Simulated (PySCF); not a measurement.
Members of one series of related molecules.

All values: PBE0/pcSseg-1 (PySCF) at GFN2-xTB geometries, gas phase, one conformer each.

(1) Rank by HOMO–LUMO gap, lowest first.
A. `COC1=NN(C)N=C1`
B. `Cn1ncc(C(C)(C)C)n1`
C. `Cn1ncc(n1)C1CC1`
D. `n1(-c2ccccc2C)nccn1`
E. `CCn1nccn1`

Answers

(1) D (5.63 eV), A (6.77 eV), C (6.89 eV), B (7.27 eV), E (7.62 eV).

All values together:

| SMILES | change | formula | μ (D) | HOMO (eV) | LUMO (eV) | lowest IAO charge (e) | highest IAO charge (e) | lowest Hirshfeld charge (e) | highest Hirshfeld charge (e) |
| --- | --- | --- | --- | --- | --- | --- | --- | --- | --- |
| Cn1nccn1 | parent | C3H5N3 | 0.56 | -7.62 | 0.02 | -0.313 (C) | +0.178 (H) | -0.140 (N) | +0.100 (N) |
| Cc1ccccc1-n1nccn1 | CH3 replaced by o-tolyl | C9H9N3 | 0.50 | -6.73 | -1.10 | -0.421 (C) | +0.179 (H) | -0.130 (C) | +0.105 (N) |
| COc1cnn(C)n1 | H replaced by OCH3 | C4H7N3O | 1.80 | -6.64 | 0.13 | -0.325 (O) | +0.248 (C) | -0.159 (N) | +0.089 (C/N) |
| Cn1ncc(C2CC2)n1 | H replaced by cPr | C6H9N3 | 0.49 | -6.85 | 0.04 | -0.312 (C) | +0.178 (H) | -0.139 (N) | +0.096 (N) |
| CCn1nccn1 | CH3 replaced by C2H5 | C4H7N3 | 0.63 | -7.58 | 0.04 | -0.427 (C) | +0.172 (H) | -0.136 (N) | +0.102 (N) |
| Cn1ncc(C(C)(C)C)n1 | H replaced by tBu | C7H13N3 | 0.53 | -7.22 | 0.06 | -0.417 (C) | +0.175 (H) | -0.143 (N) | +0.097 (N) |
| CCCCn1nccn1 | CH3 replaced by nBu | C6H11N3 | 0.59 | -7.55 | 0.04 | -0.416 (C) | +0.172 (H) | -0.133 (N) | +0.105 (N) |

Conformers: `[CH3:1][c:2]1[cH:3][cH:4][cH:5][cH:6][c:7]1-[n:8]1[n:9][cH:10][cH:11][n:12]1` with C6–C7–N8–N9 0°; `[CH3:1][O:2][c:3]1[cH:4][n:5][n:6]([CH3:7])[n:8]1` with C1–O2–C3–C4 180°; `[CH3:1][n:2]1[n:3][cH:4][c:5]([CH:6]2[CH2:7][CH2:8]2)[n:9]1` with C4–C5–C6–C7 146°; `[CH3:1][CH2:2][n:3]1[n:4][cH:5][cH:6][n:7]1` with C1–C2–N3–N4 -89°; `[CH3:1][CH2:2][CH2:3][CH2:4][n:5]1[n:6][cH:7][cH:8][n:9]1` with C1–C2–C3–C4 180°, C2–C3–C4–N5 65°, C3–C4–N5–N6 75°.

Give the shifts from the parent, `Cn1nccn1`.

```json
{"SMILES": "Cc1ccccc1-n1nccn1", "change in μ (D)": "-0.06", "change in HOMO (eV)": "+0.89", "change in LUMO (eV)": "-1.12"}
{"SMILES": "COc1cnn(C)n1", "change in μ (D)": "+1.24", "change in HOMO (eV)": "+0.98", "change in LUMO (eV)": "+0.11"}
{"SMILES": "Cn1ncc(C2CC2)n1", "change in μ (D)": "-0.07", "change in HOMO (eV)": "+0.77", "change in LUMO (eV)": "+0.02"}
{"SMILES": "CCn1nccn1", "change in μ (D)": "+0.07", "change in HOMO (eV)": "+0.04", "change in LUMO (eV)": "+0.02"}
{"SMILES": "Cn1ncc(C(C)(C)C)n1", "change in μ (D)": "-0.03", "change in HOMO (eV)": "+0.40", "change in LUMO (eV)": "+0.04"}
{"SMILES": "CCCCn1nccn1", "change in μ (D)": "+0.03", "change in HOMO (eV)": "+0.07", "change in LUMO (eV)": "+0.02"}
```

Cost: 7 timed runs behind this (PBE0/pcSseg-1 NMR shielding; inputs of 11 to 23 atoms) needed 9.7 to 96 s of wall time each (median 47 s), on one thread of various Arm Neoverse processors (where recorded). Some hosts were shared with other jobs.
